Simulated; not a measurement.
Question: Successive ionisation energies (eV) of one element, from differences of total energies of ions in their ground configurations, starting at charge 44: 2157.7, 2232.8, 2591.3, 2660.6, 2730.2, 2800.0, 2870.1, 2960.1, 3032.4, 3105.0, 3177.8, 3250.8, 3533.7, 3602.3, 3669.7, 3760.0, 3829.8, 3898.3, 4080.0, 4155.9, 7418.7, 7583.8. All-electron calculation, non-relativistic Kohn-Sham, TPSS, spin-polarised, spherical densities, point nucleus; open shells are filled with parallel spins first (spin-orbit coupling, left out, can overturn this in heavy ions); meta-GGA in the generalised Kohn-Sham scheme; relativity is left out, which matters for an element this heavy. Program: a radial shooting solver on a logarithmic mesh with Libxc functionals. Which element is it?

Answer: Uranium (Z = 92). The first species listed is U44+ in [Kr] 4d10 4f2, the last U65+ in [Ar] 3d9.

Cost: 23 timed runs behind this took 0.09 to 0.16 s of wall time each (median 0.13 s), on one thread (processor not recorded).
